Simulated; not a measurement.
All-electron atom: Ar0.5+ in [Ne] 3s2 3p(up 3, down 2.5) (fractional occupations, a model configuration).

Calculated with a radial shooting solver on a logarithmic mesh with Libxc functionals: scalar-relativistic Kohn-Sham, SCAN, spin-polarised, spherical densities, finite nucleus; meta-GGA in the generalised Kohn-Sham scheme; Fermi nuclear charge, rms radius 3.4274 fm.

Energy parts (eV):
total: -14401.357
kinetic: 14477.559
electron-nucleus: -34251.540
Hartree: 6213.168
exchange-correlation: -840.544

Orbitals (lengths in bohr, moments of r in powers of bohr; r(90%) holds 90 % of the orbital's charge):
| orbital | occ. | eigenvalue (eV) | r(90%) |
|---|---|---|---|
| 1s up | 1 | -3142.861 | 0.153 |
| 1s down | 1 | -3142.715 | 0.153 |
| 2s up | 1 | -309.4432 | 0.643 |
| 2s down | 1 | -309.3683 | 0.643 |
| 2p up | 3 | -240.1796 | 0.622 |
| 2p down | 3 | -240.0319 | 0.622 |
| 3s up | 1 | -31.8133 | 2.10 |
| 3s down | 1 | -31.1048 | 2.11 |
| 3p up | 3 | -16.7612 | 2.49 |
| 3p down | 2.5 | -16.1163 | 2.52 |

The highest occupied level is 3p down at -16.116 eV. Spin moment in Bohr magnetons: 0.5. Summed over all electrons, <r^2> = 22.70 bohr^2, which gives a Langevin (diamagnetic) susceptibility term of -18 x 10^-6 cm^3/mol. The density falls to 0.001 e/bohr^3 at r = 3.56 bohr.

Run on one thread of a shared host, so times are rough (Arm Neoverse N1): 0.24 s of CPU time, 0.24 s wall, 22 iterations on 2233 mesh points.
